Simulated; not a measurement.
Reaction (substitution at a C–C bond): `CCCCC(=O)O` + `[NH2][GeH3]` → `CC[NH][GeH3]` + `CCC(=O)O`

Calculated with an electronic-structure code (gas phase, PBE0-D4/def2-TZVP geometries, no zero-point term in ΔE). CCSD(T)/CBS adds triple-zeta CCSD(T) − MP2 to the extrapolated MP2 energy (def2 sets, frozen cores). DFT in def2-TZVPP. HSE06 is defined as in plane-wave codes. For Ge outer-core shells are correlated without core-valence functions, which leaves a few kJ/mol of doubt a bond. Scalar relativity is left out up to krypton. One conformer a species, not always the lowest.

`CCCCC(=O)O`:

Cartesian coordinates in Å:
```
C 0.706 -1.793 1.614
C 0.686 -0.854 0.421
C -0.069 0.435 0.706
C -0.108 1.384 -0.477
C -0.990 0.910 -1.595
O -1.816 0.040 -1.524
O -0.775 1.605 -2.727
H -0.309 -2.079 1.903
H 1.259 -2.709 1.393
H 1.177 -1.321 2.481
H 0.225 -1.357 -0.434
H 1.713 -0.610 0.125
H 0.397 0.949 1.553
H -1.094 0.198 1.006
H 0.891 1.570 -0.882
H -0.494 2.367 -0.182
H -1.400 1.263 -3.382
```

`[NH2][GeH3]`:

```xyz
7

N     0.509   -0.099    1.040
Ge   -0.428    0.148   -0.528
H     0.617   -1.071    1.298
H     1.426    0.327    1.035
H    -0.542    1.665   -0.743
H     0.231   -0.484   -1.777
H    -1.812   -0.486   -0.325
```

`CC[NH][GeH3]`:

```xyz
13

C     1.866   -0.198   -0.735
C     0.358   -0.302   -0.616
N    -0.127    0.409    0.555
Ge   -1.886    0.185    1.044
H     2.175    0.844   -0.858
H     2.230   -0.757   -1.600
H     2.348   -0.588    0.164
H     0.076   -1.355   -0.511
H    -0.104    0.047   -1.554
H     0.154    1.380    0.535
H    -2.141    1.101    2.249
H    -2.064   -1.296    1.417
H    -2.885    0.529   -0.089
```

`CCC(=O)O`:

```xyz
11

C     0.540    0.503   -1.281
C     0.251   -0.508   -0.192
C    -0.531    0.068    0.952
O    -0.913    1.203    1.046
O    -0.770   -0.854    1.903
H     1.117    1.343   -0.891
H    -0.384    0.908   -1.695
H     1.108    0.041   -2.090
H    -0.316   -1.364   -0.574
H     1.170   -0.933    0.223
H    -1.273   -0.408    2.599
```

```
          level  ΔE (kcal/mol)  difference from CCSD(T)/CBS
    LDA (SPW92)            7.1                         -0.6
      r2SCAN-D4            7.3                         -0.4
     r2SCAN0-D4            7.6                         -0.1
       HSE06-D4            7.2                         -0.5
       BHLYP-D4            6.8                         -0.9
           BLYP            5.6                         -2.1
           PBE0            7.0                         -0.7
        r2SCANh            7.3                         -0.4
          BHLYP            6.7                         -1.0
        LC-ωPBE            7.3                         -0.4
    HF/def2-SVP            5.0                         -2.7
   MP2/def2-SVP            6.8                         -0.9
  HF/def2-TZVPP            6.4                         -1.3
CCSD/def2-TZVPP            7.6                         -0.1
  HF/def2-QZVPP            6.4                         -1.3
 CCSD/CBS(def2)            7.7                          0.0
    CCSD(T)/CBS            7.7                            0
```

Largest T1 diagnostic among the species: 0.014.

At CCSD(T), def2-SVP lies −1.6 kcal/mol from the extrapolated value and def2-TZVPP −0.1 kcal/mol. Leaving LDA and LC-ωPBE aside and taking each functional with its dispersion term where it has one, the values, not all of them listed here, spread over 1.7 kcal/mol, from BLYP-D4 to ωB97M-V.

CCSD(T)/CBS has its own doubt, a few kJ/mol and more with outer-core shells, so smaller differences from it don't rank the levels.

Wall-clock times of runs on species here (7 to 17 atoms): HSE06-D4/def2-TZVPP single point, 1.6 s on 2 threads; BHLYP-D4/def2-TZVPP single point (4 runs), 1.4 to 6 s each on 2 to 4 threads, plus one NVIDIA H100 GPU for one of the runs; CCSD(T)/def2-SVP single point (4 runs), 1.4 to 5.5 s each on 2 to 4 threads, plus one NVIDIA H100 GPU for 2 of the runs; B97M-V/def2-TZVPP single point (4 runs), 4.7 to 13 s each on 2 to 4 threads, plus one NVIDIA H100 GPU for one of the runs; MP2/def2-QZVPP single point (4 runs), 6.5 to 19 s each on 2 to 4 threads, plus one NVIDIA H100 GPU for 2 of the runs; PBE0-D4/def2-TZVP vibrational analysis (3 runs), 38 s to 1.8 min each on 2 to 4 threads, plus one NVIDIA H100 GPU for one of the runs. They ran on AMD EPYC 7R13 or Arm Neoverse V1 (where recorded). Some hosts and some GPUs were shared with other jobs. The program was a development build.
